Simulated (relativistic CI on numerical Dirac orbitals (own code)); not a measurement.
These numbers are calculated, not measured: Dirac-Coulomb-Breit CI, KLI orbitals optimised for each configuration, model QED (radiative potential, 1s self-energy scaled to tabulated hydrogen-like ionisation energies up to Z = 110 and extrapolated), unscaled Slater integrals (own radial code, finite nucleus).

The strongest absorption lines from the ground level of an ion, among the configurations computed and to levels below about 1020 eV (vacuum wavelength in Å, gf): 24.907 (0.097), 27.419 (1.1), 33.016 (2), 40.705 (9.7), 50.324 (0.94), 57.031 (0.00074).

Q: Which ion is it?
A. Lv XLI
B. Lv XXXIX
C. Lv XXXVII
D. Nh XXXVI

A: B. Lv XXXIX has 78 electrons and the ground level 5s2 5p6 5d10 1S_0; the strongest line goes to 5s2 5p6 5d9 5f 1P°_1. The pattern of lines fixes the number of electrons, and along that sequence the line energies rise steadily with the charge (about as its square where n changes within one kind of shell, about linearly where n is kept but much faster in heavy ions where fine structure, which grows about as Z⁴, sets the gap, and irregularly where shells cross), which fixes Z. Configurations outside the model, such as inner-shell arrays, can give stronger lines. At this charge energies of transitions that change n are usually good to better than 1 %, and those within a shell (Δn = 0) to a few per cent.

LS names give the leading component of a level, which can be under half, so a name can repeat, a term be missing and a line seem to break the LS rules.

The run behind this took 1.5 s of wall time on one thread of Intel Xeon Platinum 8259CL (Skylake/Cascade Lake). The host was shared, so the time is rough.
